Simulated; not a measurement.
Input:
A basis named .json is the Basis Set Exchange file of that set.

Input:
```yaml
crystal:
  periodic: [false, false, false]
  atoms:
    - {symbol: Zr, position_ang: [-0.00160146, 0.33476045, 0.07585723]}
    - {symbol: O, position_ang: [1.02124892, -0.58141894, -1.00690186]}
    - {symbol: O, position_ang: [-1.01324159, -1.09238329, 0.62761572]}
basis:
  gaussian:
    orbitals: def2-TZVPPD.json
    fitting: {mean_field: def2-universal-jkfit, correlation: def2-TZVPPD-RIFIT.json}
total_charge: 1
magnetization: {spin_polarized: true, initial_magnetization: 1}
correlation: {method: mp2, electrons: outside_noble_gas}
```

Question: Which total energy does the run end on?

Answer: -196.60489 Eh (RI-MP2/def2-TZVPPD). The basis has 136 functions.

The spin state was set by rule; other spins were not relaxed.

The determinant is spin-contaminated: <S^2> is 1.02 against 0.75 for a pure state.
